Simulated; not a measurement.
Program: an electronic-structure code.

Input:

```yaml
crystal:
  periodic: [false, false, false]
  atoms:
    - { symbol: Si, position_ang: [1.075686, 0.475701, -1.04722] }
    - { symbol: F, position_ang: [1.591108, 0.124564, 0.439135] }
    - { symbol: C, position_ang: [0.417572, -1.084148, -1.824899] }
    - { symbol: C, position_ang: [-0.218801, 1.809258, -0.9195] }
    - { symbol: H, position_ang: [2.251059, 0.968453, -1.794981] }
    - { symbol: H, position_ang: [-0.017378, -0.579676, 2.188878] }
    - { symbol: C, position_ang: [-0.893983, -0.86538, 2.760049] }
    - { symbol: H, position_ang: [1.178289, -1.860552, -1.859033] }
    - { symbol: H, position_ang: [0.089053, -0.897012, -2.84602] }
    - { symbol: H, position_ang: [-0.431949, -1.474619, -1.268514] }
    - { symbol: H, position_ang: [0.176569, 2.698556, -0.434189] }
    - { symbol: H, position_ang: [-0.572444, 2.100567, -1.907283] }
    - { symbol: H, position_ang: [-1.078288, 1.470836, -0.344598] }
    - { symbol: H, position_ang: [-1.661321, -1.243776, 2.091091] }
    - { symbol: H, position_ang: [-0.627098, -1.640202, 3.471745] }
    - { symbol: H, position_ang: [-1.277977, -0.002569, 3.295239] }
basis:
  gaussian: { orbitals: "6-31G*" }
hamiltonian:
  xc: { name: BHLYP }
neb:
  order_check: false
  images: 5
  f_tol: 0.05
  max_iterations: 8
  final_atoms:
    - { symbol: Si, position: [0.07595845, 0.29920373, -0.06501288] }
    - { symbol: F, position: [2.40112039, -1.67348759, 1.18050251] }
    - { symbol: C, position: [0.14224584, -1.10489791, -1.30719336] }
    - { symbol: C, position: [-0.80164304, 1.8047957, -0.76492276] }
    - { symbol: H, position: [1.48707594, 0.70925914, 0.22395862] }
    - { symbol: H, position: [2.43121674, -0.77771273, 0.94370037] }
    - { symbol: C, position: [-0.69365715, -0.2630575, 1.55087917] }
    - { symbol: H, position: [0.73737995, -1.9258509, -0.9140717] }
    - { symbol: H, position: [0.58868013, -0.78677335, -2.24722873] }
    - { symbol: H, position: [-0.85318452, -1.48772742, -1.52535892] }
    - { symbol: H, position: [-0.7956687, 2.63120995, -0.05731735] }
    - { symbol: H, position: [-0.32616616, 2.14859882, -1.68134799] }
    - { symbol: H, position: [-1.84073883, 1.57831604, -0.99819708] }
    - { symbol: H, position: [-1.71120684, -0.62069785, 1.40170343] }
    - { symbol: H, position: [-0.11196038, -1.07581709, 1.98011327] }
    - { symbol: H, position: [-0.7293548, 0.54463997, 2.2796934] }
  initial_path: idpp
```

Run as:

```bash
$ dft run input.yaml --threads 2 --pin off --max-ram 3072MiB --backend cpu --events-out ev --progress --plain --runs-dir out
```

Q: What happens when this is run?

A: The program refused the input.

```
Error: 16 input errors — fix all and re-run
  1. invalid value for `neb.final_atoms`: atom 0 takes position alone, and under basis.gaussian position_ang alone
  2. invalid value for `neb.final_atoms`: atom 1 takes position alone, and under basis.gaussian position_ang alone
  3. invalid value for `neb.final_atoms`: atom 2 takes position alone, and under basis.gaussian position_ang alone
  4. invalid value for `neb.final_atoms`: atom 3 takes position alone, and under basis.gaussian position_ang alone
  5. invalid value for `neb.final_atoms`: atom 4 takes position alone, and under basis.gaussian position_ang alone
  6. invalid value for `neb.final_atoms`: atom 5 takes position alone, and under basis.gaussian position_ang alone
  7. invalid value for `neb.final_atoms`: atom 6 takes position alone, and under basis.gaussian position_ang alone
[...]
 14. invalid value for `neb.final_atoms`: atom 13 takes position alone, and under basis.gaussian position_ang alone
 15. invalid value for `neb.final_atoms`: atom 14 takes position alone, and under basis.gaussian position_ang alone
 16. invalid value for `neb.final_atoms`: atom 15 takes position alone, and under basis.gaussian position_ang alone
```

The BHLYP/6-31G* path search behind this (16 atoms in its input) lasted 0.02 s of wall time on 2 threads of Intel Xeon Platinum 8488C (Sapphire Rapids). The host was shared, and the program was a development build.
